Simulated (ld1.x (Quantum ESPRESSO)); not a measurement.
**Scattering properties, TM potential for einsteinium (Es)**

| Quantity | Value |
| --- | --- |
| Element | Es (Z = 99) |
| Generator | ld1.x (Quantum ESPRESSO) 7.5 |
| Type | norm-conserving Troullier–Martins (Kleinman–Bylander form) |
| Functional | PBE |
| Relativity | fully relativistic |
| Frozen core | [Xe] 4f14 5d10 5f10 |
| Valence charge | 11 |
| Reference configuration | 6s2 6p6 6d1 7s0 7p0 (charge +2) |
| Partial waves | 6s (bound): rc 1.35 bohr; 6p (bound): rc 2.45 bohr; 6d (bound): rc 3.60 bohr |
| Local potential | the d channel |
| Core correction | Bessel-smoothed model core inside 1.40 bohr |

Open shells are filled in proportion to 2j + 1 (rel_dist='average').

The phase is arctan(r·u′/u) with u = r·R(r), unwrapped; energies in Ry, scanned from -8 to 5 Ry. A pole is an energy at which the radial function vanishes at the test radius. The pseudo phase is shifted by a multiple of π to meet the all-electron one at the reference energy, and phase errors are pseudo minus all-electron; the curves can meet again beyond the range given. Levels narrower than the energy grid can be missing from the lists of poles. n/a: not evaluated, since a narrow level or a reset projector energy made the automatic matching unsafe.

Question: For each channel, where are the poles, and over which energies does the pseudopotential scatter like the atom?

Answer:

```
channel  radius (bohr)  reference energy (Ry)  poles, all-electron             poles, pseudo  unbroken range about the reference energy with phases within 0.05 rad  phase error 1 Ry above the reference energy (rad)
      s           3.90                  -5.60   -5.56, -0.67, 3.33  -5.57, -0.95, 1.17, 4.72                                       not even at the reference energy                                             +0.000
   p1/2           3.90                  -3.91           0.00, 4.18               -0.07, 3.91                                                                    n/a                                                n/a
   p3/2           3.90                  -2.84          -2.81, 0.55         -2.81, 0.39, 4.21                                                             below -1.0                                             -0.000
   d3/2           3.90                  -1.11          -0.93, 2.02               -0.86, 2.09                                       not even at the reference energy                                             +0.064
   d5/2           3.90                  -1.05          -0.82, 2.17               -0.86, 2.09                                       not even at the reference energy                                             -0.029
```

The potential misses its own reference levels by up to 0.6 eV.

Phases in the p3/2 channel:

| E (Ry) | all-electron | pseudo |
| --- | --- | --- |
| -8.00 | 1.473 | 1.473 |
| -7.52 | 1.469 | 1.469 |
| -7.04 | 1.465 | 1.465 |
| -6.56 | 1.460 | 1.460 |
| -6.08 | 1.455 | 1.455 |
| -5.60 | 1.448 | 1.448 |
| -5.12 | 1.441 | 1.441 |
| -4.64 | 1.432 | 1.432 |
| -4.16 | 1.420 | 1.420 |
| -3.68 | 1.404 | 1.404 |
| -3.20 | 1.376 | 1.376 |
| -2.72 | -1.724 | -1.724 |
| -2.24 | -1.798 | -1.798 |
| -1.76 | -1.869 | -1.870 |
| -1.28 | -2.037 | -2.043 |
| -0.80 | -2.889 | -3.002 |
| -0.32 | -4.360 | -4.415 |
| 0.16 | -4.625 | -4.656 |
| 0.64 | -4.727 | -4.760 |
| 1.12 | -4.801 | -4.853 |
| 1.60 | -4.889 | -5.019 |
| 2.08 | -5.077 | -5.951 |
| 2.56 | -6.171 | -7.495 |
| 3.04 | -7.486 | -7.711 |
| 3.52 | -7.693 | -7.790 |
| 4.00 | -7.771 | -7.837 |
| 4.48 | -7.815 | -7.874 |
| 4.96 | -7.848 | -7.912 |

The calculation behind this needed 4.2 s of wall time on one thread (processor not recorded).
